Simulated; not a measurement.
## Nudged elastic band run: CH₈Ge

input.yaml

```yaml
crystal:
  periodic: [false, false, false]
  atoms:
    - { symbol: Ge, position_ang: [-1.055538, 0.788911, -1.601024] }
    - { symbol: H, position_ang: [0.428429, 1.175551, -1.644056] }
    - { symbol: H, position_ang: [-1.752294, 1.300131, -2.869228] }
    - { symbol: H, position_ang: [-1.714102, 1.420378, -0.367146] }
    - { symbol: H, position_ang: [-1.186433, -0.737939, -1.526449] }
    - { symbol: H, position_ang: [1.559656, 0.028664, 1.085814] }
    - { symbol: C, position_ang: [1.055805, -0.789116, 1.600922] }
    - { symbol: H, position_ang: [0.985697, -1.650384, 0.936379] }
    - { symbol: H, position_ang: [0.054836, -0.473404, 1.894623] }
    - { symbol: H, position_ang: [1.624045, -1.062891, 2.490164] }
basis:
  gaussian: { orbitals: def2-TZVP }
hamiltonian:
  xc: pbe0
neb:
  order_check: false
  images: 5
  f_tol: 0.03
  max_iterations: 60
  final_atoms:
    - { symbol: Ge, position_ang: [-1.09045649, -0.08738194, -0.52834052] }
    - { symbol: H, position_ang: [2.01522702, 1.96002075, -0.71764452] }
    - { symbol: H, position_ang: [-0.26252488, 0.16465161, -1.80198789] }
    - { symbol: H, position_ang: [-1.64026216, 1.26198768, -0.03100233] }
    - { symbol: H, position_ang: [-2.27924046, -0.99552055, -0.89237178] }
    - { symbol: H, position_ang: [2.56758106, 1.87634585, -0.22200977] }
    - { symbol: C, position_ang: [0.01234335, -0.92392521, 0.84859717] }
    - { symbol: H, position_ang: [0.41870303, -1.86893371, 0.48550342] }
    - { symbol: H, position_ang: [-0.5823794, -1.11969846, 1.74187861] }
    - { symbol: H, position_ang: [0.84110993, -0.26764502, 1.1173766] }
  initial_path:
    images:
      - { positions_ang: [[-1.055538, 0.788911, -1.601024], [0.428429, 1.175551, -1.644056], [-1.752294, 1.300131, -2.869228], [-1.714102, 1.420378, -0.367146], [-1.186433, -0.737939, -1.526449], [1.559656, 0.028664, 1.085814], [1.055805, -0.789116, 1.600922], [0.985697, -1.650384, 0.936379], [0.054836, -0.473404, 1.894623], [1.624045, -1.062891, 2.490164]] }
      - { positions_ang: [[-0.98926963, 0.63005745, -1.29810188], [0.59196907, 1.19203095, -1.28037769], [-1.2592145, 0.92113536, -2.5979361], [-1.54218667, 1.50862904, -0.31905917], [-1.52012543, -0.66745723, -1.24217482], [1.34441767, 0.1768164, 0.74727507], [0.88148755, -0.74614093, 1.34025354], [1.13067794, -1.47576786, 0.75374068], [0.02187242, -0.81605044, 1.67389717], [1.34047258, -0.72335173, 2.22248219]] }
      - { positions_ang: [[-0.92300126, 0.47120391, -0.99517976], [0.75550914, 1.2085109, -0.91669939], [-0.766135, 0.54213971, -2.32664419], [-1.37027135, 1.59688007, -0.27097234], [-1.85381787, -0.59697547, -0.95790064], [1.12917934, 0.32496879, 0.40873615], [0.7071701, -0.70316586, 1.07958509], [1.27565888, -1.30115172, 0.57110237], [-0.01109116, -1.15869687, 1.45317134], [1.05690017, -0.38381246, 1.95480038]] }
      - { positions_ang: [[-0.85673289, 0.31235036, -0.69225764], [0.91904922, 1.22499084, -0.55302108], [-0.27305551, 0.16314407, -2.05535229], [-1.19835602, 1.68513111, -0.22288552], [-2.1875103, -0.5264937, -0.67362646], [0.91394101, 0.47312119, 0.07019722], [0.53285265, -0.66019079, 0.81891663], [1.42063982, -1.12653559, 0.38846405], [-0.04405473, -1.50134331, 1.23244551], [0.77332775, -0.04427319, 1.68711857]] }
      - { positions_ang: [[-0.93464075, 0.17910626, -0.6376186], [1.28444182, 1.47000081, -0.60789556], [-0.2695453, 0.16364658, -1.97089749], [-1.34565807, 1.5440833, -0.15892445], [-2.21808702, -0.68283598, -0.74654157], [1.46515436, 0.94086274, -0.02720511], [0.35934955, -0.74810227, 0.82881014], [1.08666089, -1.37400163, 0.42081051], [-0.22349629, -1.37412836, 1.40225654], [0.79592181, -0.11873046, 1.49720458]] }
      - { positions_ang: [[-1.01254862, 0.04586216, -0.58297956], [1.64983442, 1.71501078, -0.66277004], [-0.26603509, 0.1641491, -1.88644269], [-1.49296011, 1.40303549, -0.09496339], [-2.24866374, -0.83917827, -0.81945667], [2.01636771, 1.4086043, -0.12460744], [0.18584645, -0.83601374, 0.83870366], [0.75268196, -1.62146767, 0.45315696], [-0.40293784, -1.24691341, 1.57206758], [0.81851587, -0.19318774, 1.30729059]] }
      - { positions_ang: [[-1.09045649, -0.08738194, -0.52834052], [2.01522702, 1.96002075, -0.71764452], [-0.26252488, 0.16465161, -1.80198789], [-1.64026216, 1.26198768, -0.03100233], [-2.27924046, -0.99552055, -0.89237178], [2.56758106, 1.87634585, -0.22200977], [0.01234335, -0.92392521, 0.84859717], [0.41870303, -1.86893371, 0.48550342], [-0.5823794, -1.11969846, 1.74187861], [0.84110993, -0.26764502, 1.1173766]] }
```

Launched with:

```bash
$ dft run input.yaml --threads 4 --pin off --max-ram 5120MiB --backend cpu --events-out ev --progress --plain --runs-dir out
```

Output, in part (warnings, iteration lines, the closing report on the highest movable image, with atoms numbered from 0):

```
NEB end point (image 0): max|allowed force component| = 1.606e-2 eV/Å (the criterion of neb.relax_end_points is 1.000e-2)
NEB end point (image 6): max|allowed force component| = 1.253e-2 eV/Å (the criterion of neb.relax_end_points is 1.000e-2)
NEB iter   1: max|band force component| = 9.299e0 eV/Å  barrier→ = 5.8795 eV  barrier← = 5.4151 eV  Δτ_max = 0.2000 Å  (171 SCF iters)
NEB iter   2: max|band force component| = 2.908e0 eV/Å  barrier→ = 3.0396 eV  barrier← = 2.5752 eV  Δτ_max = 0.2000 Å  (144 SCF iters)
NEB iter   3: max|band force component| = 2.002e0 eV/Å  barrier→ = 3.7730 eV  barrier← = 3.3086 eV  Δτ_max = 0.1971 Å  (137 SCF iters)
NEB iter   4: max|band force component| = 1.149e0 eV/Å  barrier→ = 4.2194 eV  barrier← = 3.7551 eV  Δτ_max = 0.2000 Å  (145 SCF iters)
NEB iter   5: max|band force component| = 8.814e-1 eV/Å  barrier→ = 4.3930 eV  barrier← = 3.9287 eV  Δτ_max = 0.2000 Å  (135 SCF iters)
NEB iter   6: max|band force component| = 2.052e0 eV/Å  barrier→ = 4.2823 eV  barrier← = 3.8180 eV  Δτ_max = 0.0985 Å  (143 SCF iters)
NEB iter   7: max|band force component| = 2.564e0 eV/Å  barrier→ = 3.8785 eV  barrier← = 3.4142 eV  Δτ_max = 0.0943 Å  (137 SCF iters)
NEB iter   8: max|band force component| = 2.588e0 eV/Å  barrier→ = 3.5303 eV  barrier← = 3.0659 eV  Δτ_max = 0.1988 Å  (137 SCF iters)
NEB iter   9: max|band force component| = 3.085e0 eV/Å  barrier→ = 3.1175 eV  barrier← = 2.6532 eV  Δτ_max = 0.0993 Å  (138 SCF iters)
NEB iter  10: max|band force component| = 7.255e-1 eV/Å  barrier→ = 2.7629 eV  barrier← = 2.2986 eV  Δτ_max = 0.1751 Å  (137 SCF iters)
NEB iter  11: max|band force component| = 8.156e-1 eV/Å  barrier→ = 2.2633 eV  barrier← = 1.7989 eV  Δτ_max = 0.0901 Å  (134 SCF iters)
NEB iter  12: max|band force component| = 1.049e0 eV/Å  barrier→ = 2.1319 eV  barrier← = 1.6676 eV  Δτ_max = 0.0463 Å  (135 SCF iters)
NEB iter  13: max|band force component| = 1.370e0 eV/Å  barrier→ = 2.1136 eV  barrier← = 1.6493 eV  CI = image 3  Δτ_max = 0.0931 Å  (136 SCF iters)
NEB iter  14: max|band force component| = 1.470e0 eV/Å  barrier→ = 2.3992 eV  barrier← = 1.9348 eV  CI = image 3  Δτ_max = 0.0902 Å  (134 SCF iters)
NEB iter  15: max|band force component| = 1.722e0 eV/Å  barrier→ = 2.6511 eV  barrier← = 2.1868 eV  CI = image 3  Δτ_max = 0.1790 Å  (134 SCF iters)
NEB iter  16: max|band force component| = 2.569e0 eV/Å  barrier→ = 2.7648 eV  barrier← = 2.3004 eV  CI = image 3  Δτ_max = 0.1969 Å  (135 SCF iters)
NEB iter  17: max|band force component| = 2.899e0 eV/Å  barrier→ = 2.8573 eV  barrier← = 2.3930 eV  CI = image 3  Δτ_max = 0.1981 Å  (129 SCF iters)
NEB iter  18: max|band force component| = 2.366e0 eV/Å  barrier→ = 3.0398 eV  barrier← = 2.5754 eV  CI = image 3  Δτ_max = 0.1975 Å  (131 SCF iters)
NEB iter  19: max|band force component| = 2.461e0 eV/Å  barrier→ = 3.2338 eV  barrier← = 2.7695 eV  CI = image 3  Δτ_max = 0.1979 Å  (132 SCF iters)
NEB iter  20: max|band force component| = 2.410e0 eV/Å  barrier→ = 3.5951 eV  barrier← = 3.1307 eV  CI = image 3  Δτ_max = 0.2000 Å  (135 SCF iters)
NEB iter  21: max|band force component| = 1.225e0 eV/Å  barrier→ = 4.0098 eV  barrier← = 3.5455 eV  CI = image 3  Δτ_max = 0.2000 Å  (141 SCF iters)
NEB iter  22: max|band force component| = 7.862e-1 eV/Å  barrier→ = 3.9129 eV  barrier← = 3.4485 eV  CI = image 3  Δτ_max = 0.1346 Å  (137 SCF iters)
NEB iter  23: max|band force component| = 6.834e-1 eV/Å  barrier→ = 3.8381 eV  barrier← = 3.3737 eV  CI = image 3  Δτ_max = 0.1801 Å  (140 SCF iters)
NEB iter  24: max|band force component| = 3.896e-1 eV/Å  barrier→ = 3.8039 eV  barrier← = 3.3395 eV  CI = image 3  Δτ_max = 0.1534 Å  (138 SCF iters)
NEB iter  25: max|band force component| = 3.172e-1 eV/Å  barrier→ = 3.7872 eV  barrier← = 3.3228 eV  CI = image 3  Δτ_max = 0.2000 Å  (137 SCF iters)
NEB iter  26: max|band force component| = 1.744e-1 eV/Å  barrier→ = 3.7726 eV  barrier← = 3.3083 eV  CI = image 3  Δτ_max = 0.1985 Å  (136 SCF iters)
NEB iter  27: max|band force component| = 1.853e-1 eV/Å  barrier→ = 3.7716 eV  barrier← = 3.3072 eV  CI = image 3  Δτ_max = 0.0999 Å  (135 SCF iters)
NEB iter  28: max|band force component| = 1.142e-1 eV/Å  barrier→ = 3.7685 eV  barrier← = 3.3041 eV  CI = image 3  Δτ_max = 0.1012 Å  (140 SCF iters)
NEB iter  29: max|band force component| = 7.759e-2 eV/Å  barrier→ = 3.7684 eV  barrier← = 3.3041 eV  CI = image 3  Δτ_max = 0.0373 Å  (143 SCF iters)
NEB iter  30: max|band force component| = 3.489e-2 eV/Å  barrier→ = 3.7662 eV  barrier← = 3.3018 eV  CI = image 3  Δτ_max = 0.0265 Å  (133 SCF iters)
NEB iter  31: max|band force component| = 2.085e-2 eV/Å  barrier→ = 3.7662 eV  barrier← = 3.3019 eV  CI = image 3  Δτ_max = 0.0000 Å  (263 SCF iters)
Total energy: -57673.29569605 eV, -2119.4545244661 hartree
Atom 0 at    -0.656758     0.408870    -0.778085 Å, force     0.011062     0.008449     0.004981 eV/Å
Atom 1 at     0.780532     1.510533    -0.357632 Å, force     0.010718     0.002449     0.010319 eV/Å
Atom 2 at    -0.088207     0.379886    -2.205671 Å, force    -0.011948    -0.010938    -0.006755 eV/Å
Atom 3 at    -1.555344     1.575106    -0.336321 Å, force    -0.009202    -0.009942    -0.002698 eV/Å
Atom 4 at    -1.570865    -0.877063    -0.672894 Å, force    -0.000312     0.004862    -0.005283 eV/Å
Atom 5 at     0.738602     0.535937     0.235461 Å, force     0.000716    -0.005772     0.007424 eV/Å
Atom 6 at     0.522411    -0.690044     0.852527 Å, force    -0.019636     0.008983    -0.008692 eV/Å
Atom 7 at     0.701689    -1.609888     0.296509 Å, force     0.005943    -0.000655    -0.001860 eV/Å
Atom 8 at    -0.302676    -0.807593     1.554777 Å, force     0.001165     0.004792     0.000427 eV/Å
Atom 9 at     1.430717    -0.425843     1.411326 Å, force     0.011493    -0.002228     0.002137 eV/Å
Dipole moment:     0.002637    -0.143764     0.095244 e Å
```

The forces met the threshold. Neighbouring images differ by up to 3.6 eV, so the band resolves the path poorly. A vibrational analysis at the climbing image gives one clearly imaginary mode, 1876i cm⁻¹: a first-order saddle point. The orbitals stay closed-shell, which can raise the energy where a bond breaks towards radicals; this wasn't checked here.

Final band (atoms are numbered from 1 in the order of the input):

| image | path coordinate (Å) | energy (eV) | Ge1–H2 (Å) | H6–C7 (Å) | Ge1–C7 (Å) |
| --- | --- | --- | --- | --- | --- |
| 0 | 0.00 | 0.00 | 1.53 | 1.09 | 4.15 |
| 1 | 1.84 | 0.00 | 1.53 | 1.09 | 4.45 |
| 2 | 3.68 | 0.20 | 1.54 | 1.09 | 3.39 |
| 3 | 5.52 | 3.77 | 1.86 | 1.39 | 2.29 |
| 4 | 6.65 | 0.94 | 2.52 | 2.20 | 1.99 |
| 5 | 7.78 | 0.49 | 3.22 | 3.15 | 1.95 |
| 6 | 8.91 | 0.46 | 3.72 | 3.94 | 1.95 |

The run took 4.7 min on 4 threads of Arm Neoverse N1 (shared host), peak memory 0.29 GiB.
